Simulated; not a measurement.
# Nudged elastic band run: CH5BF2O

The input (input.yaml):

```yaml
crystal:
  periodic: [false, false, false]
  atoms:
    - { symbol: B, position_ang: [0.017269, 0.043958, 0.130416] }
    - { symbol: F, position_ang: [-0.964633, -0.80206, 0.588128] }
    - { symbol: F, position_ang: [1.28857, -0.291805, 0.516593] }
    - { symbol: H, position_ang: [-0.122632, 0.54924, -0.959148] }
    - { symbol: O, position_ang: [-0.365704, 1.420661, 1.216377] }
    - { symbol: C, position_ang: [0.771495, 2.167848, 1.722425] }
    - { symbol: H, position_ang: [1.51166, 1.498327, 2.185742] }
    - { symbol: H, position_ang: [1.217094, 2.659161, 0.847444] }
    - { symbol: H, position_ang: [0.413225, 2.92702, 2.434482] }
    - { symbol: H, position_ang: [-0.806446, 0.949251, 1.958341] }
basis:
  gaussian: { orbitals: "6-31G*" }
hamiltonian:
  xc: pbe
  dispersion: d4
neb:
  order_check: false
  images: 5
  f_tol: 0.03
  max_iterations: 60
  final_atoms:
    - { symbol: B, position_ang: [0.29857799, 0.66799313, -0.20860874] }
    - { symbol: F, position_ang: [-0.93480304, -0.5337059, 2.03009136] }
    - { symbol: F, position_ang: [1.57793849, 0.27857763, -0.23234711] }
    - { symbol: H, position_ang: [-0.48937824, 0.2525201, -1.01242517] }
    - { symbol: O, position_ang: [-0.13739054, 1.58395338, 0.71267262] }
    - { symbol: C, position_ang: [0.77210131, 2.05118515, 1.73832708] }
    - { symbol: H, position_ang: [0.81032518, 1.29790581, 2.54215617] }
    - { symbol: H, position_ang: [1.78223483, 2.21371136, 1.33096389] }
    - { symbol: H, position_ang: [0.36274851, 2.99665031, 2.12451154] }
    - { symbol: H, position_ang: [-1.08245649, 0.31281003, 1.61545837] }
  initial_path:
    images:
      - { positions_ang: [[0.017269, 0.043958, 0.130416], [-0.964633, -0.80206, 0.588128], [1.28857, -0.291805, 0.516593], [-0.122632, 0.54924, -0.959148], [-0.365704, 1.420661, 1.216377], [0.771495, 2.167848, 1.722425], [1.51166, 1.498327, 2.185742], [1.217094, 2.659161, 0.847444], [0.413225, 2.92702, 2.434482], [-0.806446, 0.949251, 1.958341]] }
      - { positions_ang: [[0.01891602, 0.01819674, 0.09688574], [-0.7416658, -0.494629, 0.94610968], [1.27667705, -0.28528096, 0.21664777], [-0.36865108, 0.39036901, -0.89305937], [-0.1535122, 1.47995287, 0.96972131], [0.71112971, 2.12686241, 1.74361829], [1.21303305, 1.39120238, 2.28298679], [1.33946632, 2.61914882, 1.15724888], [0.2159274, 2.87404251, 2.33263476], [-0.55142247, 1.00173621, 1.78800614]] }
      - { positions_ang: [[0.02056305, -0.00756452, 0.06335548], [-0.5186986, -0.18719799, 1.30409135], [1.2647841, -0.27875692, -0.08329745], [-0.61467016, 0.23149803, -0.82697073], [0.0586796, 1.53924473, 0.72306563], [0.65076441, 2.08587682, 1.76481157], [0.91440611, 1.28407777, 2.38023159], [1.46183863, 2.57913664, 1.46705377], [0.0186298, 2.82106502, 2.23078752], [-0.29639894, 1.05422141, 1.61767128]] }
      - { positions_ang: [[0.02221007, -0.03332578, 0.02982522], [-0.29573139, 0.12023301, 1.66207303], [1.25289115, -0.27223288, -0.38324268], [-0.86068924, 0.07262704, -0.7608821], [0.2708714, 1.5985366, 0.47640994], [0.59039912, 2.04489123, 1.78600486], [0.61577916, 1.17695315, 2.47747638], [1.58421095, 2.53912447, 1.77685865], [-0.1786678, 2.76808754, 2.12894028], [-0.0413754, 1.10670662, 1.44733641]] }
      - { positions_ang: [[0.11433271, 0.20044719, -0.04965277], [-0.50875527, -0.09774663, 1.78474581], [1.36124026, -0.08862938, -0.33294416], [-0.73691891, 0.1325914, -0.84472979], [0.13478409, 1.59367553, 0.55516417], [0.65096652, 2.04698921, 1.77011226], [0.68062783, 1.21727071, 2.49903631], [1.65021891, 2.43065343, 1.62822707], [0.0018043, 2.84427513, 2.12746403], [-0.38840243, 0.84207442, 1.50337707]] }
      - { positions_ang: [[0.20645535, 0.43422016, -0.12913075], [-0.72177916, -0.31572627, 1.90741858], [1.46958937, 0.09497412, -0.28264564], [-0.61314857, 0.19255575, -0.92857748], [-0.00130323, 1.58881446, 0.63391839], [0.71153391, 2.04908718, 1.75421967], [0.74547651, 1.25758826, 2.52059624], [1.71622687, 2.3221824, 1.47959548], [0.1822764, 2.92046272, 2.12598778], [-0.73542946, 0.57744223, 1.55941772]] }
      - { positions_ang: [[0.29857799, 0.66799313, -0.20860874], [-0.93480304, -0.5337059, 2.03009136], [1.57793849, 0.27857763, -0.23234711], [-0.48937824, 0.2525201, -1.01242517], [-0.13739054, 1.58395338, 0.71267262], [0.77210131, 2.05118515, 1.73832708], [0.81032518, 1.29790581, 2.54215617], [1.78223483, 2.21371136, 1.33096389], [0.36274851, 2.99665031, 2.12451154], [-1.08245649, 0.31281003, 1.61545837]] }
```

Launched with:

```bash
$ dft run input.yaml --threads 2 --pin off --max-ram 3072MiB --backend cpu --events-out ev --progress --plain --runs-dir out
```

Output, in part (warnings, iteration lines, the closing report on the highest movable image, with atoms numbered from 0):

```
NEB end point (image 0): max|allowed force component| = 1.234e-2 eV/Å (the criterion of neb.relax_end_points is 1.000e-2)
NEB end point (image 6): max|allowed force component| = 2.191e-2 eV/Å (the criterion of neb.relax_end_points is 1.000e-2)
NEB iter   1: max|band force component| = 1.015e1 eV/Å  barrier→ = 6.1011 eV  barrier← = 5.5891 eV  Δτ_max = 0.2000 Å  (187 SCF iters)
NEB iter   2: max|band force component| = 4.258e0 eV/Å  barrier→ = 3.4189 eV  barrier← = 2.9069 eV  Δτ_max = 0.2000 Å  (174 SCF iters)
NEB iter   3: max|band force component| = 2.014e0 eV/Å  barrier→ = 2.2885 eV  barrier← = 1.7764 eV  Δτ_max = 0.1985 Å  (155 SCF iters)
NEB iter   4: max|band force component| = 2.294e0 eV/Å  barrier→ = 1.5213 eV  barrier← = 1.0093 eV  Δτ_max = 0.0996 Å  (151 SCF iters)
NEB iter   5: max|band force component| = 1.513e0 eV/Å  barrier→ = 0.9734 eV  barrier← = 0.4614 eV  Δτ_max = 0.1000 Å  (142 SCF iters)
NEB iter   6: max|band force component| = 1.544e0 eV/Å  barrier→ = 0.8195 eV  barrier← = 0.3075 eV  Δτ_max = 0.1001 Å  (142 SCF iters)
NEB iter   7: max|band force component| = 1.220e0 eV/Å  barrier→ = 0.7452 eV  barrier← = 0.2331 eV  Δτ_max = 0.1978 Å  (142 SCF iters)
NEB iter   8: max|band force component| = 8.533e-1 eV/Å  barrier→ = 0.6469 eV  barrier← = 0.1349 eV  Δτ_max = 0.2000 Å  (151 SCF iters)
NEB iter   9: max|band force component| = 2.576e0 eV/Å  barrier→ = 0.9982 eV  barrier← = 0.4862 eV  Δτ_max = 0.1003 Å  (148 SCF iters)
NEB iter  10: max|band force component| = 8.199e-1 eV/Å  barrier→ = 0.9262 eV  barrier← = 0.4141 eV  Δτ_max = 0.2000 Å  (150 SCF iters)
NEB iter  11: max|band force component| = 6.444e0 eV/Å  barrier→ = 1.2660 eV  barrier← = 0.7540 eV  Δτ_max = 0.0987 Å  (152 SCF iters)
NEB iter  12: max|band force component| = 1.113e0 eV/Å  barrier→ = 0.8164 eV  barrier← = 0.3043 eV  Δτ_max = 0.1532 Å  (144 SCF iters)
NEB iter  13: max|band force component| = 7.720e-1 eV/Å  barrier→ = 0.7245 eV  barrier← = 0.2125 eV  Δτ_max = 0.0910 Å  (144 SCF iters)
NEB iter  14: max|band force component| = 4.249e-1 eV/Å  barrier→ = 0.6819 eV  barrier← = 0.1699 eV  CI = image 3  Δτ_max = 0.1982 Å  (144 SCF iters)
NEB iter  15: max|band force component| = 5.103e-1 eV/Å  barrier→ = 0.8148 eV  barrier← = 0.3028 eV  CI = image 3  Δτ_max = 0.0631 Å  (157 SCF iters)
NEB iter  16: max|band force component| = 3.399e-1 eV/Å  barrier→ = 0.8217 eV  barrier← = 0.3096 eV  CI = image 3  Δτ_max = 0.0981 Å  (146 SCF iters)
NEB iter  17: max|band force component| = 1.142e0 eV/Å  barrier→ = 0.8725 eV  barrier← = 0.3605 eV  CI = image 3  Δτ_max = 0.0495 Å  (143 SCF iters)
NEB iter  18: max|band force component| = 7.071e-1 eV/Å  barrier→ = 0.8464 eV  barrier← = 0.3343 eV  CI = image 3  Δτ_max = 0.0497 Å  (147 SCF iters)
NEB iter  19: max|band force component| = 5.506e-1 eV/Å  barrier→ = 0.8504 eV  barrier← = 0.3384 eV  CI = image 3  Δτ_max = 0.0170 Å  (146 SCF iters)
NEB iter  20: max|band force component| = 1.934e-1 eV/Å  barrier→ = 0.8394 eV  barrier← = 0.3274 eV  CI = image 3  Δτ_max = 0.0213 Å  (141 SCF iters)
NEB iter  21: max|band force component| = 5.103e-2 eV/Å  barrier→ = 0.8384 eV  barrier← = 0.3264 eV  CI = image 3  Δτ_max = 0.0135 Å  (132 SCF iters)
NEB iter  22: max|band force component| = 3.108e-2 eV/Å  barrier→ = 0.8376 eV  barrier← = 0.3256 eV  CI = image 3  Δτ_max = 0.0495 Å  (135 SCF iters)
NEB iter  23: max|band force component| = 1.154e-1 eV/Å  barrier→ = 0.8366 eV  barrier← = 0.3246 eV  CI = image 3  Δτ_max = 0.0247 Å  (140 SCF iters)
NEB iter  24: max|band force component| = 9.478e-2 eV/Å  barrier→ = 0.8361 eV  barrier← = 0.3240 eV  CI = image 3  Δτ_max = 0.0247 Å  (147 SCF iters)
NEB iter  25: max|band force component| = 5.899e-2 eV/Å  barrier→ = 0.8357 eV  barrier← = 0.3236 eV  CI = image 3  Δτ_max = 0.0247 Å  (143 SCF iters)
NEB iter  26: max|band force component| = 4.548e-2 eV/Å  barrier→ = 0.8354 eV  barrier← = 0.3234 eV  CI = image 3  Δτ_max = 0.0247 Å  (143 SCF iters)
NEB iter  27: max|band force component| = 5.828e-2 eV/Å  barrier→ = 0.8353 eV  barrier← = 0.3233 eV  CI = image 3  Δτ_max = 0.0123 Å  (136 SCF iters)
NEB iter  28: max|band force component| = 5.616e-2 eV/Å  barrier→ = 0.8352 eV  barrier← = 0.3232 eV  CI = image 3  Δτ_max = 0.0062 Å  (139 SCF iters)
NEB iter  29: max|band force component| = 2.617e-2 eV/Å  barrier→ = 0.8352 eV  barrier← = 0.3232 eV  CI = image 3  Δτ_max = 0.0000 Å  (265 SCF iters)
Total energy: -9267.32304028 eV, -340.5678401132 hartree
Atom 0 at     0.128767     0.355276     0.112457 Å, force     0.004861     0.000241    -0.002798 eV/Å
Atom 1 at    -1.020130    -0.469528     1.111903 Å, force    -0.004115    -0.006888     0.002850 eV/Å
Atom 2 at     1.344716    -0.171296     0.367200 Å, force     0.001122     0.000011     0.000064 eV/Å
Atom 3 at    -0.324847     0.319839    -0.998661 Å, force    -0.002188     0.000620     0.001680 eV/Å
Atom 4 at    -0.213481     1.572297     0.909756 Å, force    -0.002471     0.001893    -0.004024 eV/Å
Atom 5 at     0.811564     2.118133     1.767662 Å, force     0.000305    -0.001170     0.001830 eV/Å
Atom 6 at     1.256712     1.348512     2.420198 Å, force    -0.000257    -0.000248    -0.000056 eV/Å
Atom 7 at     1.603638     2.563306     1.145258 Å, force    -0.000316     0.000271     0.000528 eV/Å
Atom 8 at     0.339957     2.902749     2.377290 Å, force    -0.000067    -0.000417     0.000547 eV/Å
Atom 9 at    -0.966997     0.582312     1.427737 Å, force     0.003125     0.005687    -0.000619 eV/Å
Dipole moment:     0.063078     0.378160     0.366655 e Å
```

The run converged. A vibrational analysis at the climbing image gives one clearly imaginary mode, 615i cm⁻¹: a first-order saddle point. The orbitals stay closed-shell, which can raise the energy where a bond breaks towards radicals; this wasn't checked here.

Final band (atoms are numbered from 1 in the order of the input):

| image | path coordinate (Å) | energy (kJ/mol) | B1–F2 (Å) | O5–H10 (Å) | F2–H10 (Å) |
| --- | --- | --- | --- | --- | --- |
| 0 | 0.00 | 0.0 | 1.37 | 0.98 | 2.23 |
| 1 | 0.52 | 0.4 | 1.38 | 0.98 | 2.15 |
| 2 | 1.03 | 18.7 | 1.44 | 1.02 | 1.63 |
| 3 | 1.55 | 80.6 | 1.73 | 1.35 | 1.10 |
| 4 | 2.15 | 55.9 | 2.32 | 1.77 | 0.96 |
| 5 | 2.76 | 50.4 | 2.66 | 1.83 | 0.95 |
| 6 | 3.37 | 49.4 | 2.82 | 1.82 | 0.95 |

The run took 3.1 min on 2 threads of Arm Neoverse V2, with other jobs on the host, peak memory 0.11 GiB.
